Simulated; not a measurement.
Values are calculated unless marked as measured or tabulated.
Species: Rf II. Configuration: [Rn] 5f14 6d1 7s2. Level of theory: scalar-relativistic Kohn-Sham, MS2 meta-GGA, spin-unpolarised, spherical densities, finite nucleus; meta-GGA in the generalised Kohn-Sham scheme; Fermi nuclear charge, rms radius 5.95 fm (estimated from 0.836 A^(1/3) + 0.57 fm) (a radial shooting solver on a logarithmic mesh with Libxc functionals).

Normalised radial functions P(r) = r R(r), r in bohr:

r               6s       5f       7s
0.0007768   0.0916   0.0000   0.0310
0.001061    0.1082   0.0000   0.0366
0.00145     0.1255   0.0000   0.0425
0.001997    0.1424   0.0000   0.0482
0.002728    0.1555   0.0000   0.0526
0.003727    0.1609   0.0000   0.0545
0.005132    0.1521   0.0000   0.0515
0.007011    0.1218   0.0001   0.0412
0.009578    0.0631   0.0003   0.0214
0.01309    -0.0255   0.0008  -0.0086
0.01802    -0.1337   0.0025  -0.0453
0.02462    -0.2179   0.0072  -0.0738
0.03363    -0.2187   0.0195  -0.0740
0.04595    -0.0819   0.0494  -0.0276
0.06327     0.1674   0.1169   0.0568
0.08644     0.3247   0.2395   0.1098
0.1181      0.1562   0.4168   0.0521
0.1613     -0.2749   0.5812  -0.0939
0.2222     -0.4188   0.5702  -0.1400
0.3035      0.1021   0.2277   0.0398
0.4147      0.6289  -0.3927   0.2107
0.5711      0.2136  -0.9663   0.0465
0.7801     -0.7420  -1.1221  -0.2683
1.066      -1.1395  -0.8982  -0.2764
1.456      -0.7943  -0.5448   0.1018
2.005      -0.3014  -0.2513   0.5326
2.739      -0.0640  -0.0903   0.6698
3.742      -0.0066  -0.0233   0.4995
5.113      -0.0003  -0.0037   0.2272
7.041      0.0000  -0.0003   0.0560
9.619      0.0000  0.0000   0.0069

6s: eigenvalue -85.352 eV, 5 radial nodes at r = 0.0121, 0.0514, 0.133, 0.290, 0.613 bohr, <r> = 1.14 bohr, 90 % of the charge inside 1.62 bohr. 5f: eigenvalue -25.932 eV, 1 radial node at r = 0.344 bohr, <r> = 0.940 bohr, 90 % of the charge inside 1.48 bohr. 7s: eigenvalue -12.465 eV, 6 radial nodes at r = 0.0121, 0.0514, 0.133, 0.288, 0.597, 1.36 bohr, <r> = 3.02 bohr, 90 % of the charge inside 4.37 bohr.

The calculation behind this took 0.23 s of wall time on one thread (processor not recorded).
